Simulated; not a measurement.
C3H9SeSi, charge -1, singlet, geometry from GFN2-xTB of the parent state (a state made from the parent by changing its charge) (a gas-phase anion, which may not be bound at this level); HF/3-21G run with an electronic-structure code.

The program was given this input:
Input:
```yaml
crystal:
  periodic: [false, false, false]
  atoms:
    - {symbol: C, position_ang: [-0.76446931, 1.38227735, -1.66547708]}
    - {symbol: Si, position_ang: [-0.19635877, -0.20186911, -0.77004154]}
    - {symbol: C, position_ang: [1.35620887, -0.93436835, -1.59892814]}
    - {symbol: C, position_ang: [-1.60254119, -1.48707637, -0.69955950]}
    - {symbol: Se, position_ang: [0.35592034, 0.36590839, 1.39577896]}
    - {symbol: H, position_ang: [-1.03758786, 1.17054236, -2.69410661]}
    - {symbol: H, position_ang: [-1.62721545, 1.81949401, -1.17220591]}
    - {symbol: H, position_ang: [0.02454878, 2.12805111, -1.67429123]}
    - {symbol: H, position_ang: [1.70101109, -1.81628711, -1.06776293]}
    - {symbol: H, position_ang: [1.15062495, -1.21987870, -2.62543836]}
    - {symbol: H, position_ang: [2.16887662, -0.21442966, -1.60700013]}
    - {symbol: H, position_ang: [-1.90234878, -1.79018813, -1.69742864]}
    - {symbol: H, position_ang: [-2.47463344, -1.08185854, -0.19551649]}
    - {symbol: H, position_ang: [-1.29073474, -2.37515889, -0.15836460]}
basis:
  gaussian:
    orbitals: 3-21G.json
hamiltonian:
  xc: hf
total_charge: -1
```
The basis file holds 3-21G in the JSON format of the Basis Set Exchange.

Problem. Write the output that the program gives for this input, abridged.

Solution. 
```
Functional definition: HF
900 factors; integrals over basis functions are off by at most 1.1e-3 eV
mean field evaluation 1: about -76030.5074 eV, gradient 2.5e1 eV
mean field evaluation 2: about -76030.7632 eV, gradient 2.6e1 eV
mean field evaluation 4: about -76033.1745 eV, gradient 2.0e0 eV
mean field evaluation 8: about -76033.1943 eV, gradient 1.2e-1 eV
mean field -76033.19439482 eV, -2794.1683568594 hartree, gradient 4.3e-5 eV, S^2 0.000000; 0 other end points of the search recorded, 0 dependent functions left out
reference -76033.19439482 eV, -2794.1683568594 hartree; 38, 38 occupied and 43, 43 virtual orbitals, 900 factors
Total energy: -76033.19439482 eV, -2794.1683568594 hartree
```
